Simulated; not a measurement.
C₂H₅Cl₂Si₂, SMILES `C=C[SiH](Cl)[SiH]Cl` radical, 11 atoms. Total charge 0; spin multiplicity 2. All runs use 3 threads of an AMD EPYC 7R13 on a shared host and a share of an NVIDIA H100 80 GB. Correlated methods freeze the cores. Open-shell runs search over several starts.

(1) How many basis functions does each run have, and how long does it take? UKS B3LYP-D4/def2-TZVPP energy and forces; UKS ωB97M-V/def2-SVP energy; UHF-CCSD(T)/def2-TZVPP energy; UKS PBE0-D4/def2-TZVP relaxation (14 steps); UHF-CCSD(T)/def2-SVP energy; UKS BLYP-D4/def2-TZVPP energy; UKS HSE06 (plane-wave form)-D4/def2-TZVPP energy; UHF-MP2/def2-QZVPP energy; UKS ωB97M-V/def2-QZVPP energy; UKS B2PLYP (frozen core)/def2-TZVPP energy; direct RPA on PBE orbitals/def2-TZVPP energy; UKS PBE0-D4/def2-QZVPP energy. (Estimate.)

Results:

(1) Computed: Other jobs shared the machine, so times are rough.

| level | job | functions | wall time | peak host memory (GiB) |
| --- | --- | --- | --- | --- |
| UKS BLYP-D4/def2-TZVPP | energy | 300 | 2.1 s | 0.89 |
| UHF-CCSD(T)/def2-SVP | energy | 125 | 2.4 s | 0.82 |
| UKS B2PLYP (frozen core)/def2-TZVPP | energy | 300 | 2.8 s | 1.3 |
| UKS ωB97M-V/def2-SVP | energy | 125 | 2.8 s | 0.99 |
| UKS B3LYP-D4/def2-TZVPP | energy and forces | 300 | 3.3 s | 0.96 |
| UKS PBE0-D4/def2-QZVPP | energy | 544 | 4 s | 1.2 |
| UHF-MP2/def2-QZVPP | energy | 544 | 5.5 s | 1.2 |
| UKS HSE06 (plane-wave form)-D4/def2-TZVPP | energy | 300 | 6 s | 0.91 |
| UKS ωB97M-V/def2-QZVPP | energy | 544 | 6 s | 1.4 |
| direct RPA on PBE orbitals/def2-TZVPP | energy | 300 | 6.5 s | 1.4 |
| UHF-CCSD(T)/def2-TZVPP | energy | 300 | 15 s | 1.2 |
| UKS PBE0-D4/def2-TZVP | relaxation (14 steps) | 240 | 18 s | 0.99 |

B3LYP here is the variant with VWN-RPA as its local correlation; programs differ in this.
